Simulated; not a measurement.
The gradient vanishes at this geometry of Mo(O)F4 (point group Cs).

```xyz
6

Mo    -0.1285    -0.0702     0.0206
O      1.6102     0.0686     0.6693
F     -0.5796     1.0002    -1.4141
F     -0.3290     1.4275     1.1311
F      0.7441    -1.2172    -1.1791
F     -1.3174    -1.2088     0.7721
```
Charge 0, spin multiplicity 3.

Is this stationary point a minimum or a saddle point for B3LYP (VWN5)/def2-TZVP with def2 ECPs, unrestricted as run? Give the evidence from the Hessian.

Minimum. Vibrational wavenumbers (cm⁻¹): 81, 139, 193, 209, 229, 238 (the lowest ones). At this point <S²> = 2.01. Spin–orbit coupling is left out, which matters for heavy atoms. The multiplicity was held at 3; other spin states were not compared, and one may lie lower.
